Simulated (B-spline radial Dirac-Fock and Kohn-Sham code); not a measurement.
Level of theory: configuration-average Dirac-Fock orbitals; a radial B-spline solver.

Q: This computed X-ray form factor belongs to an atom or ion in its tabulated ground configuration. Which?

```
sin θ/λ (Å⁻¹)      f₀
         0.15  36.677
         0.24  36.183
         0.31  35.656
         0.39  34.913
         1.26  22.901
         2.02  15.511
         2.55  12.306
         3.23   9.138
         5.17   5.026
```

A: Tl⁴⁴⁺, with 37 electrons in [Kr] 4d1. f₀ tends to the number of electrons as s goes to zero, which the first rows give only roughly, and the rate of fall reflects the nuclear charge, 81.

Q: This computed X-ray form factor belongs to an atom or ion in its tabulated ground configuration. Which?

| sin θ/λ (Å⁻¹) | f₀ |
| --- | --- |
| 0.15 | 71.928 |
| 0.45 | 52.675 |
| 0.6 | 44.715 |
| 0.8 | 36.861 |
| 1.8 | 17.009 |
| 2 | 15.507 |
| 3 | 10.686 |
| 4 | 7.139 |
| 6 | 4.505 |

A: Bi⁷⁺, with 76 electrons in [Xe] 4f14 5d8. f₀ tends to the number of electrons as s goes to zero, which the first rows give only roughly, and the rate of fall reflects the nuclear charge, 83.

Q: This computed X-ray form factor belongs to an atom or ion in its tabulated ground configuration. Which?

| sin θ/λ (Å⁻¹) | f₀ |
| --- | --- |
| 0.15 | 3.999 |
| 0.35 | 3.995 |
| 0.5 | 3.990 |
| 0.6 | 3.986 |
| 1 | 3.960 |
| 1.1 | 3.952 |
| 1.4 | 3.923 |
| 3.5 | 3.563 |
| 4 | 3.448 |

A: Lr⁹⁹⁺, with 4 electrons in [He] 2s2. f₀ tends to the number of electrons as s goes to zero, which the first rows give only roughly, and the rate of fall reflects the nuclear charge, 103.
